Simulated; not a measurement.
Neutral tennessine, configuration [Rn] 5f14 6d9 7s2 7p5 6f1 (a chosen configuration; the ground configuration is not known). Calculated with a radial shooting solver on a logarithmic mesh with Libxc functionals: Dirac Kohn-Sham, RPBE, spin-unpolarised, spherical densities, finite nucleus; open shells fill j = l - 1/2 first; Fermi nuclear charge, rms radius 6.13 fm (estimated from 0.836 A^(1/3) + 0.57 fm).

Spin-orbit splittings of the eigenvalues, e(l+1/2) - e(l-1/2), with zeta = 2 splitting/(2l+1) and mean radii in bohr:

shell  occ.  splitting (eV)  zeta (eV)  <r> j=l-1/2  <r> j=l+1/2
2p        6           14030       9350      0.02801      0.04237
3p        6            3418       2279      0.09029       0.1159
3d       10           547.7      219.1      0.09851       0.1053
4p        6           988.5      659.0       0.2060       0.2522
4d       10           151.1      60.42       0.2430       0.2548
4f       14           45.09      12.88       0.2337       0.2391
5p        6           292.2      194.8       0.4191       0.5071
5d       10           39.90      15.96       0.5307       0.5554
5f       14           9.153      2.615       0.6196       0.6339
6p        6           68.72      45.81       0.8661        1.077
6d        9           6.452      2.581        1.292        1.372
6f        1       0.0004311  0.0001232        16.43        16.45
7p        5           9.261      6.174        2.102        2.817
7d        0          0.2261    0.09042        5.328        5.805

The calculation behind this took 0.39 s of wall time on one thread (processor not recorded).
